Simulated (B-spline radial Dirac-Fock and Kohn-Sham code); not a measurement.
Ionisation of each subshell: Po⁸⁺

System: polonium as Po⁸⁺, configuration [Xe] 4f14 5d8; nuclear rms radius 5.5628 fm (A = 209).

Input file task.json (cfg lists n, l and occupation; rrms is the nuclear radius in fm):

```json
{"items": [{
  "Z": 84,
  "q": 8,
  "cfg": [[1, 0, 2], [2, 0, 2], [2, 1, 6], [3, 0, 2], [3, 1, 6], [3, 2, 10], [4, 0, 2], [4, 1, 6], [4, 2, 10], [4, 3, 14], [5, 0, 2], [5, 1, 6], [5, 2, 8]],
  "A": 209,
  "rrms": 5.5628,
  "do": ["binding"]
}]}
```

Command: `python xray_run.py task.json out`

Level of theory: ΔSCF Dirac-Fock with Breit, self-energy and vacuum polarisation, finite nucleus, configuration average; an atomic code on a B-spline grid. Electron correlation is not included. Energies are counted from the vacuum level. Not every subshell is listed.

All terms are in eV, carry their sign (relaxation lowers the binding energy) and add up to the binding energy; ⟨r⟩ is the mean radius of the orbital in the initial state.

```
subshell  −ε (Koopmans)  relaxation    Gaunt  retardation      QED  binding energy  ⟨r⟩ (bohr)
      1s        93852.7      -93.06  -387.26        36.63  -185.84         93223.2       0.016
      2s        17186.9      -54.37   -44.82         3.33   -29.06         17062.0       0.065
   2p1/2        16495.3      -59.54   -76.41         7.78    -1.14         16366.0       0.053
   2p3/2        14035.3      -55.01   -50.46        11.41    -3.40         13937.8       0.062
      3s         4331.8      -29.02    -8.44         0.59    -6.82          4288.1       0.168
   3p1/2         4020.7      -30.36   -14.66         1.27    -0.46          3976.5       0.159
   3p3/2         3461.2      -27.87    -9.27         2.22    -0.89          3425.4       0.175
      4s         1135.0      -10.87    -1.81         0.13    -1.74          1120.7       0.370
   4p1/2          998.2      -10.89    -3.23         0.27    -0.09           984.3       0.370
   4p3/2          857.5       -9.54    -1.84         0.50    -0.19           846.5       0.404
   4f5/2          317.8       -9.37     0.17        -0.07     0.10           308.6       0.423
   4f7/2          311.6       -9.15     0.36        -0.07     0.08           302.8       0.429
      5s          306.8       -2.09    -0.35         0.02    -0.38           304.0       0.811
   5p1/2          255.6       -1.89    -0.59         0.04    -0.01           253.1       0.854
   5p3/2          226.6       -1.50    -0.30         0.09    -0.03           224.9       0.928
      5d          148.9       -1.03    -0.04         0.01     0.02           147.9       1.097
```

For the deepest level, K (1s), the Breit terms make up -0.376 % of the binding energy, QED -0.199 % and orbital relaxation -0.100 %.

Going to the tabulated ground configuration of the next ion removes an electron from O4,5 (5d), computed at 147.9 eV. NIST lists 146.1 ± 2.2 eV as the ionisation energy of this species (theoretical), -1.76 eV from the computed value, within the stated uncertainty.
